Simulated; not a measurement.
Program: an electronic-structure code. Geometries: PBE0-D4/def2-TZVP. ΔE: electronic, gas phase. CCSD(T)/CBS is the MP2 limit (def2-TZVPP, def2-QZVPP) plus CCSD(T) − MP2 in def2-TZVPP, frozen cores. This one scheme is used for every species. Functionals use def2-TZVPP. One conformer a species, not always the lowest.

Reaction (formal hydrolysis of the Si–F bond): `C=C[Si](N)(F)Cl` + H₂O → `C=C[Si](N)(O)Cl` + H–F

```csv
level,ΔE (kJ/mol)
r2SCAN-D4,45.4
ωB97X-V,44.7
r2SCAN,46.1
CCSD/CBS(def2),44.2
```

**Question.** What does CCSD(T)/CBS give? (Best estimate.)

**Answer.** The calculation gave: +42.7 kJ/mol. The listed levels differ from it by 2.7, 2.0, 3.4, 1.5 kJ/mol.

Largest T1 diagnostic among the species: 0.011.

The D4 term adds −3.9 kJ/mol with B3LYP and −2.2 kJ/mol with PBE0; it sums over pairs of atoms, weighted by their polarisabilities, and B3LYP, whose exchange is more repulsive, gets the larger term. In def2-TZVPP, CCSD(T) changes the Hartree–Fock value by −9.3 kJ/mol (the triples alone add −1.5 kJ/mol) and MP2 changes it by −11.5 kJ/mol.

CCSD(T)/CBS has its own doubt, a few kJ/mol and more with outer-core shells, so smaller differences from it don't rank the levels.

B3LYP here is the variant with VWN-RPA as its local correlation; programs differ in this.

Wall-clock times of runs on species here (2 to 12 atoms): CCSD(T)/def2-QZVPP single point (2 runs), 0.75 to 1.4 s each on 2 threads; MP2/def2-QZVPP single point (2 runs), 4.1 to 28 s each on 2 to 4 threads, plus one NVIDIA H100 GPU for one of the runs. They ran on AMD EPYC 7R13 or Arm Neoverse V2 (where recorded). Some hosts and some GPUs were shared, and the program was a development build.
